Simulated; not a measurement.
Reactions of `C[SiH]1[O][AlH]1`.

Gas-phase electronic energies from the program, PBE0-D4/def2-TZVP geometries. CCSD(T)/CBS adds triple-zeta CCSD(T) − MP2 to the extrapolated MP2 energy (def2 sets, frozen cores). This one scheme is used for every species. Functionals use def2-TZVPP. def2 core potentials past Kr. For Te outer-core shells are correlated without core-valence functions, which leaves a few kJ/mol of doubt a bond. One conformer a species, not always the lowest.

| reaction | PBE-D4 (kJ/mol) | MP2/CBS(def2) (kJ/mol) | CCSD(T)/CBS(def2) (kJ/mol) |
| --- | --- | --- | --- |
| `C[SiH]1[O][AlH]1` + `OB(O)F` → `[O]1[AlH][SiH2]1` + `COB(O)F` | 102 | 111 | 103 |
| `C[SiH]1[O][AlH]1` + `C=[C](O)[AlH2]` → `C[SiH]1[O][Al]1[OH]` + `C=[CH][AlH2]` | -176 | -210 | -202 |
| `C[SiH]1[O][AlH]1` + `OC(S)O[SiH3]` → `[SiH3][SiH]1[O][AlH]1` + `COC(O)S` | 148 | 186 | 172 |
| `C[SiH]1[O][AlH]1` + `OC[TeH]` → `C[SiH]1[O][Al]1[TeH]` + CH₃OH | -147 | -160 | -155 |
| `C[SiH]1[O][AlH]1` + `NCN` → `CNCN` + `[O]1[AlH][SiH2]1` | 75 | 80 | 76 |

Largest T1 diagnostic: 0.016, for `[SiH3][SiH]1[O][AlH]1`.

Wall-clock times of runs on species here (6 to 12 atoms): PBE-D4/def2-TZVPP single point (15 runs), 1.2 to 4.3 s each; PBE0-D4/def2-TZVP vibrational analysis (12 runs), 29 s to 2.9 min each. They ran on 2 to 4 threads of various AMD EPYC, Arm Neoverse and Intel Xeon processors (where recorded). Some hosts were shared, and the program was a development build.
